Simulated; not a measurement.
Program: an electronic-structure code.

Input file:

```yaml
crystal:
  periodic: [false, false, false]
  atoms:
    - { symbol: Ge, position_ang: [-0.023817, -0.025427, -0.03048] }
    - { symbol: O, position_ang: [0.016044, -0.101982, 1.759562] }
    - { symbol: H, position_ang: [-0.865994, -0.141265, 2.151572] }
    - { symbol: H, position_ang: [1.456094, 0.018962, -0.437984] }
    - { symbol: H, position_ang: [-0.767956, 1.246231, -0.502813] }
    - { symbol: H, position_ang: [-0.722271, -1.27792, -0.611357] }
basis:
  gaussian: { orbitals: def2-SVP }
hamiltonian:
  xc: b3lyp
  dispersion: d4
md:
  timestep: 0.5
  n_steps: 25
  ensemble: nvt_langevin
  temperature: 1500.0
  initial_velocities: maxwell_boltzmann
  seed: 166775
  temperature_schedule: [{ n_steps: 500, end_temperature: 100.0 }]
```

Launched with:

```bash
$ dft run input.yaml --threads 1 --pin off --max-ram 2048MiB --backend cpu --events-out ev --progress --plain --runs-dir out
```

Task: Does this input run?

Result: The input was rejected before any iteration.

```
Error: invalid value for `md.temperature_schedule`: takes 500 steps (the sum of its n_steps), more than the run's md.n_steps: 25 — raise that, or shorten the schedule
```

Time and hardware: the B3LYP-D4/def2-SVP dynamics run behind this (6 atoms in its input) lasted 0.02 s of wall time on one thread of Arm Neoverse V2. The host was shared with other jobs. The program was a development build.
